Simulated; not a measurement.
C₃H₈Zn, SMILES `C[CH2][Zn][CH3]`, one more setting.

```yaml
crystal:
  periodic: [false, false, false]
  atoms:
    - {symbol: C, position_ang: [-1.237669, 1.544990, 0.659414]}
    - {symbol: C, position_ang: [-0.651559, 0.201505, 1.136275]}
    - {symbol: Zn, position_ang: [0.517486, -0.690926, -0.170701]}
    - {symbol: C, position_ang: [1.641400, -1.508076, -1.487902]}
    - {symbol: H, position_ang: [-1.949630, 1.392661, -0.211893]}
    - {symbol: H, position_ang: [-1.920594, 1.988819, 1.396785]}
    - {symbol: H, position_ang: [-0.450392, 2.279785, 0.359833]}
    - {symbol: H, position_ang: [-0.028354, 0.397549, 2.044001]}
    - {symbol: H, position_ang: [-1.445290, -0.475449, 1.456231]}
    - {symbol: H, position_ang: [2.378713, -0.874750, -1.868222]}
    - {symbol: H, position_ang: [1.098193, -2.000997, -2.242750]}
    - {symbol: H, position_ang: [2.226235, -2.330117, -0.969383]}
basis:
  gaussian: {orbitals: pcseg-2}
magnetization: {spin_polarized: true, initial_magnetization: 2}
hamiltonian: {xc: {name: HSE06}, dispersion: d4}
output: {forces: true}
```

```sh
$ dft run in.yaml --threads 2 --pin off --events-out ev --progress --plain --max-ram 20480MiB --backend cpu
```

It prints (some lines left out):

```
Functional definition: HSE06
1416 factors; their error is unknown
95 factors; integrals over basis functions are off by at most 6.4e-7 eV
mean field evaluation 1: about -51621.6715 eV, gradient 8.2e1 eV
mean field evaluation 2: about -51575.2505 eV, gradient 1.4e2 eV
mean field evaluation 4: about -51643.9295 eV, gradient 2.2e1 eV
mean field evaluation 8: about -51646.5572 eV, gradient 2.3e-1 eV
mean field evaluation 16: about -51646.7678 eV, gradient 3.7e-2 eV
mean field evaluation 32: about -51646.7679 eV, gradient 4.6e-5 eV
mean field -51646.76785099 eV, -1897.9837110874 hartree, gradient 5.7e-6 eV, S^2 2.007931; 8 other end points of the search recorded, 0 dependent functions left out
reference -51646.76791369 eV, -1897.9837133913 hartree; 29, 27 occupied and 229, 231 virtual orbitals, 1416 factors
Total energy: -51646.90761784 eV, -1897.9888474241 hartree
Atom 0 at    -1.237669     1.544990     0.659414 Å, force    -0.087889    -0.697859    -1.776133 eV/Å
Atom 1 at    -0.651559     0.201505     1.136275 Å, force    -2.598444     3.369785     3.370954 eV/Å
Atom 2 at     0.517486    -0.690926    -0.170701 Å, force     0.304216     0.061972    -0.150512 eV/Å
Atom 3 at     1.641400    -1.508076    -1.487902 Å, force     2.212884    -3.164387     0.274142 eV/Å
Atom 4 at    -1.949630     1.392661    -0.211893 Å, force     0.963329     0.098037     0.621522 eV/Å
Atom 5 at    -1.920594     1.988819     1.396785 Å, force     0.421267    -0.136069     0.402184 eV/Å
Atom 6 at    -0.450392     2.279785     0.359833 Å, force    -0.613370    -0.506482     0.316067 eV/Å
Atom 7 at    -0.028354     0.397549     2.044001 Å, force     0.443868    -0.479235    -0.827829 eV/Å
Atom 8 at    -1.445290    -0.475449     1.456231 Å, force    -0.025579    -0.656271    -0.516112 eV/Å
Atom 9 at     2.378713    -0.874750    -1.868222 Å, force     0.930676     1.690317    -0.657260 eV/Å
Atom 10 at     1.098193    -2.000997    -2.242750 Å, force    -1.207055    -0.332186    -1.123996 eV/Å
Atom 11 at     2.226235    -2.330117    -0.969383 Å, force    -0.743903     0.752377     0.066972 eV/Å
Dipole moment:    -0.211189     0.127017     0.156594 e Å
```

It took 45 s on 2 threads of an AMD EPYC 7R13 on a shared host, with 0.97 GiB of host memory at the peak.
